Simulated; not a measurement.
The nitrogen ion N+, 6 electrons, occupied as 1s1.75 2s2 2p2 3p0.25 (fractional occupations, a model configuration).

Method: Dirac Kohn-Sham, PBE, spin-unpolarised, spherical densities, finite nucleus; open shells are shared between the two j in proportion to 2j + 1; Fermi nuclear charge, rms radius 2.5582 fm; computed with a radial shooting solver on a logarithmic mesh with Libxc functionals.

Energy parts (Ry):
total: -100.44657
kinetic: 100.28883
electron-nucleus: -230.08725
Hartree: 40.74857
exchange-correlation: -11.39671

Orbitals (lengths in bohr, moments of r in powers of bohr; <r^-3> diverges for s and p1/2):
| orbital | occ. | eigenvalue (Ry) | <r^-3> | <r> | <r^4> |
|---|---|---|---|---|---|
| 1s1/2 | 1.75 | -30.82240 | - | 0.2270 | 0.01268 |
| 2s1/2 | 2 | -2.64708 | - | 1.201 | 5.516 |
| 2p1/2 | 0.666667 | -1.78464 | - | 1.196 | 7.268 |
| 2p3/2 | 1.33333 | -1.78252 | 4.503 | 1.197 | 7.292 |
| 3s1/2 | 0 | -0.50210 | - | 4.178 | 632.9 |
| 3p1/2 | 0.0833333 | -0.36186 | - | 4.925 | 1256 |
| 3p3/2 | 0.166667 | -0.36169 | 0.3735 | 4.927 | 1258 |
| 3d3/2 | 0 | -0.21292 | 0.01507 | 6.288 | 3511 |
| 3d5/2 | 0 | -0.21291 | 0.01507 | 6.288 | 3511 |

The highest occupied level is 3p3/2 at -4.921 eV. The configuration is held as typed, so some empty levels lie below it. The density falls to 0.001 e/bohr^3 at r = 3.06 bohr. The electron density at the nucleus is 192.3 e/bohr^3. Summed over all electrons, <r^2> = 14.18 bohr^2, which gives a Langevin (diamagnetic) susceptibility term of -11.2 x 10^-6 cm^3/mol.

Run time: the calculation behind this took 0.07 s (wall time) on one thread (processor not recorded).
